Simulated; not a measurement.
Calculated with an electronic-structure code (gas phase, PBE0-D4/def2-TZVP geometries, no zero-point term in ΔE). CCSD(T)/CBS is the MP2 limit (def2-TZVPP, def2-QZVPP) plus CCSD(T) − MP2 in def2-TZVPP, frozen cores. This one scheme is used for every species. Functionals use def2-TZVPP. B3LYP here is the variant with VWN-RPA as its local correlation; programs differ in this. For Ga outer-core shells are correlated without core-valence functions, which leaves a few kJ/mol of doubt a bond. Scalar relativity is left out up to krypton. One conformer a species, not always the lowest.

Consider the hydrogenolysis of a C–N bond: `N[CH2][GaH][SiH3]` + H₂ → `[CH3][GaH][SiH3]` + NH₃.

Question: Is it downhill or uphill in electronic energy at CCSD(T)/CBS, and by how much? (Estimate.)

Answer: The calculation gave: Downhill: ΔE = -115.2 kJ/mol.

Question: What do these levels give: r2SCAN-D4, B3LYP-D4, ωB97M-V, B2PLYP, PBE, r2SCAN, B3LYP, MP2/def2-TZVPP, CCSD/def2-TZVPP, HF/def2-QZVPP, MP2/def2-QZVPP, CCSD/CBS(def2)? (Best estimate.)

Answer: The calculation gave: r2SCAN-D4 -115.2, B3LYP-D4 -112.6, ωB97M-V -115.0, B2PLYP -119.7, PBE -114.4, r2SCAN -116.7, B3LYP -121.4, MP2/def2-TZVPP -116.0, CCSD/def2-TZVPP -120.2, HF/def2-QZVPP -132.4, MP2/def2-QZVPP -115.3, CCSD/CBS(def2) -118.8 kJ/mol.

Largest T1 diagnostic among the species: 0.012.

In def2-TZVPP, CCSD(T) changes the Hartree–Fock value by +15.6 kJ/mol (the triples alone add +3.6 kJ/mol) and MP2 changes it by +16.2 kJ/mol. The D4 term adds +8.8 kJ/mol with B3LYP and +4.8 kJ/mol with PBE0; it sums over pairs of atoms, weighted by their polarisabilities, and B3LYP, whose exchange is more repulsive, gets the larger term. From PBE to PBE0 (25 % exact exchange), in def2-TZVPP and without D4, ΔE moves by −4.6 kJ/mol.

Wall-clock times of runs on species here (2 to 12 atoms): B97M-V/def2-TZVPP single point (3 runs), 0.15 to 13 s each on 2 threads; r2SCAN-D4/def2-TZVPP single point (4 runs), 0.2 to 7 s each on 2 to 4 threads; PBE0-D4/def2-TZVP vibrational analysis (3 runs), 0.15 s to 2.5 min each on 2 threads; CCSD(T)/def2-TZVPP single point (4 runs), 0.1 s to 3.3 min each on 2 to 4 threads. They ran on AMD EPYC 7R13 or Arm Neoverse V2 (where recorded). Some hosts were shared with other jobs. The program was a development build.
